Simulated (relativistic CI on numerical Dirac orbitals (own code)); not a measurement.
Energy levels of No XCIV

Calculated at this level of theory: Dirac-Coulomb-Breit CI, KLI orbitals optimised for each configuration, model QED (radiative potential, 1s self-energy scaled to tabulated hydrogen-like ionisation energies), unscaled Slater integrals (own radial code, finite nucleus).

Configurations in the expansion (outside the closed core 1s2): 2s2.2p5, 2s.2p6, 2s2.2p4.3s, 2s2.2p4.3p, 2s2.2p4.3d, 2p6.3s, 2p6.3p, 2s.2p5.3s, 2p6.3d, 2s.2p5.3p, 2s2.2p4.4s, 2s.2p5.3d, 2s2.2p4.4p, 2s2.2p4.4d, 2s2.2p4.4f, 2s2.2p3.3s2. Levels of other configurations are missing.

The lowest level is 2s2.2p5 2P°_3/2, with 100 % of that term; Hund's rules for 2s2.2p5 give 2P° with J = 3/2, in agreement.

```
No.  Configuration  Term    J   E (Ry)    %  Landé g  Lifetime (s)
  1        2s2.2p5   2P°  3/2     0.00  100    1.264              
  2        2s2.2p5   2P°  1/2   486.51  100    0.558      4.12e-13
  3         2s.2p6    2S  1/2   546.47  100    1.895      1.62e-15
  4     2p4(3P).3s    4P  5/2  1160.10   67    1.404      4.69e-15
  5     2p4(3P).3s    2P  3/2  1161.42   56    1.126      7.85e-16
  6     2p4(1S).3s    2S  1/2  1168.07   66    1.960      1.56e-15
  7     2p4(3P).3p   2D°  5/2  1177.29   37    1.137      8.53e-14
  8     2p4(3P).3p   4P°  3/2  1177.39   30    1.395      1.99e-13
  9     2p4(1S).3p   2P°  1/2  1184.77   74    0.623      1.07e-13
 10     2p4(3P).3p   4D°  7/2  1316.52   67    1.282      1.97e-14
 11     2p4(3P).3p   2D°  5/2  1316.61   52    1.279      1.98e-14
 12     2p4(1D).3p   2P°  1/2  1316.74   52    1.224      1.99e-14
 13     2p4(3P).3p   2P°  3/2  1322.51   49    1.277      1.57e-14
 14     2p4(1S).3p   2P°  3/2  1325.69   71    1.299      1.98e-14
 15     2p4(3P).3d    2F  7/2  1332.53   39    1.054      3.01e-14
 16     2p4(3P).3d    4D  5/2  1332.81   30    1.094      1.64e-15
 17     2p4(3P).3d    4D  3/2  1332.83   31    1.152      6.16e-15
 18     2p4(3P).3d    4P  1/2  1333.32   53    1.717      5.92e-16
 19     2p4(1S).3d    2D  3/2  1340.37   70    0.783      3.64e-15
 20     2p4(3P).3d    4F  9/2  1360.95   67    1.214      9.70e-13
 21     2p4(1D).3d    2F  7/2  1361.01   50    1.210      3.66e-13
 22     2p4(3P).3d    2P  1/2  1362.66   65    1.093      3.53e-16
 23     2p4(3P).3d    2D  5/2  1365.18   53    1.193      1.46e-16
 24     2p4(3P).3d    2P  3/2  1365.25   47    1.185      1.31e-16
 25     2p4(1S).3d    2D  5/2  1369.99   70    1.172      2.83e-16
 26     2p4(3P).3s    4P  3/2  1649.35   88    1.622      1.01e-14
 27     2p4(1D).3s    2D  5/2  1650.45   67    1.259      4.78e-15
 28     2p4(3P).3s    2P  1/2  1650.46   67    1.268      9.28e-16
 29     2p4(1D).3s    2D  3/2  1651.38   65    0.901      1.04e-15
 30     2p4(3P).3p   4P°  1/2  1665.58   50    1.719      2.33e-13
 31     2p4(3P).3p   4D°  3/2  1665.89   53    1.089      1.55e-13
 32     2p4(1D).3p   2F°  5/2  1666.53   52    0.992      1.24e-13
 33     2p4(1D).3p   2P°  3/2  1673.15   45    1.259      7.90e-14
 34      2s.2p5.3s   4P°  5/2  1700.71  100    1.528      3.17e-15
 35      2s.2p5.3s   2P°  3/2  1704.28   72    1.358      8.38e-16
 36      2s.2p5.3s   2P°  1/2  1712.03   88    0.830      6.12e-16
 37      2s.2p5.3s   2P°  3/2  1713.45   82    1.349      1.39e-15
 38     2p4(3P).4s    4P  5/2  1715.99   65    1.403      1.37e-15
 39     2p4(3P).4s    2P  3/2  1716.28   51    1.161      6.84e-16
 40      2s.2p5.3p    2D  5/2  1718.33   43    1.266      4.41e-16
 41      2s.2p5.3p    4P  3/2  1718.71   41    1.546      1.43e-15
 42     2p4(3P).4p   2D°  5/2  1723.02   37    1.141      2.10e-15
 43     2p4(3P).4p   4P°  3/2  1723.13   30    1.391      2.32e-15
 44     2p4(1S).4s    2S  1/2  1723.70   65    1.965      1.05e-15
 45      2s.2p5.3p    2D  3/2  1728.72   59    0.948      5.09e-16
```

Energies count from the lowest computed level; ° marks odd parity; lifetimes are radiative, by E1, M1, E2, M2 decay to levels of this space only. Percentages are summed over parent terms; the parents shown are those of the largest component, closed shells are left out there.

The mean weight of the leading LS term, summed over parents, in these 45 levels is 60 %, and that of the leading jj configuration (from the same eigenvectors) 99 %, so jj coupling describes them better and the LS labels are nominal.

At this charge energies of transitions that change n are usually good to better than 1 %, and those within a shell (Δn = 0) to a few per cent.

LS names give the leading component of a level, which can be under half, so a name can repeat, a term be missing and a line seem to break the LS rules.

Run time: the calculation behind this took 1 s of wall time on one thread (processor not recorded).
